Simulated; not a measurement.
Reactions of `[NH2][SbH2]`.

Isolated molecules relaxed with PBE0-D4/def2-TZVP; ΔE leaves out vibrations. CCSD(T)/CBS adds triple-zeta CCSD(T) − MP2 to the extrapolated MP2 energy (def2 sets, frozen cores). This one scheme is used for every species. def2 core potentials past Kr. For Cd, Ga, Sb outer-core shells are correlated without core-valence functions, which leaves a few kJ/mol of doubt a bond. Scalar relativity is left out up to krypton. Each species was taken in one conformer, which may not be the lowest.

Problem. Order these by ΔE at CCSD(T)/CBS, lowest first. (Estimate.)
A. `[NH2][SbH2]` + `C=C=N` → `C=C=[N][SbH2]` + NH₃
B. `[NH2][SbH2]` + `CC(C)[O][Cd][OH]` → `[OH][SbH2]` + `CC(C)[O][Cd][NH2]`
C. `[NH2][SbH2]` + `COBCS` → `C[O][SbH][NH2]` + `BCS`
D. `[NH2][SbH2]` + `[NH2][Ga]([NH2])[NH2]` → `[NH2][SbH][NH2]` + `[NH2][GaH][NH2]`
E. `[NH2][SbH2]` + `C=[C](S)[AlH][OH]` → `[NH2][SbH][SH]` + `C=[CH][AlH][OH]`

Solution. E (-92.2 kJ/mol), A (-32.0 kJ/mol), B (-6.7 kJ/mol), D (+32.2 kJ/mol), C (+129.7 kJ/mol).

Largest T1 diagnostic: 0.016, for `CC(C)[O][Cd][OH]`.

Wall-clock times of runs on species here: PBE0-D4/def2-TZVP vibrational analysis (14 runs), 7.5 s to 6.6 min each. They ran on 2 to 4 threads of various AMD EPYC, Arm Neoverse and Intel Xeon processors (where recorded), plus one NVIDIA H100 GPU for 2 of the runs. Some shared hosts and GPUs; development build.
